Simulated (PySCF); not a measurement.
Simulated C 1s region for `O=C=C(Cl)C(F)(F)F`, binding energy against the vacuum level.

Every computed line was given a Gaussian of 0.4 eV full width at half maximum and an area set by the number of equivalent atoms; the highest printed point is 100. Level of theory: PySCF 2.14.0, delta-SCF UKS SCAN, pcX-2 on the ionised atom, pcseg-1 elsewhere, spin-free X2C.

(binding energy (eV), intensity): (292.8, 0), (293.0, 11), (293.2, 66), (293.4, 97), (293.6, 36), (293.8, 3), (294.0, 0), (294.2, 0), (294.4, 0), (294.6, 0), (294.8, 0), (295.0, 5), (295.2, 44), (295.4, 100), (295.6, 57), (295.8, 8), (296.0, 0), (296.2, 0), (296.4, 0), (296.6, 0), (296.8, 0), (297.0, 0), (297.2, 0), (297.4, 0), (297.6, 0), (297.8, 0), (298.0, 0), (298.2, 0), (298.4, 0), (298.6, 1), (298.8, 16), (299.0, 76), (299.2, 92), (299.4, 28), (299.6, 2)

Question: How many maxima does the curve show, and how many computed lines lie under it?

Answer: The curve has 3 maxima (at 293.4, 295.4 and 299.1 eV). Under it lie 3 lines from 3 inequivalent carbon sites.

Question: Decompose the envelope and assign each component. Numbering: `[O:1]=[C:2]=[C:3]([Cl:4])[C:5]([F:6])([F:7])[F:8]`.

Answer: 
```json
{"position (eV)": "293.36", "relative area": "1", "line": "C 1s", "atoms": "C3", "environment": "outer carbon of cumulated double bonds"}
{"position (eV)": "295.42", "relative area": "1", "line": "C 1s", "atoms": "C2", "environment": "central carbon of a ketene"}
{"position (eV)": "299.13", "relative area": "1", "line": "C 1s", "atoms": "C5", "environment": "CF3 carbon"}
```

The listed C 1s values span 5.77 eV, from C3 (bonded to Cl, C (double bond) and C) to C5 (bonded to 3 F and C).

Shake-up satellites, vibrational structure and lifetime widths aren't simulated. Geometry: GFN2-xTB; no solvent, vibrations or thermal averaging.

The values belong to the conformer `[O:1]=[C:2]=[C:3]([Cl:4])[C:5]([F:6])([F:7])[F:8]`: C2–C3–C5–F6 -120°.

Time and hardware: the PySCF run behind this (8 atoms in its input) took 50 s of wall time on one thread (processor not recorded).
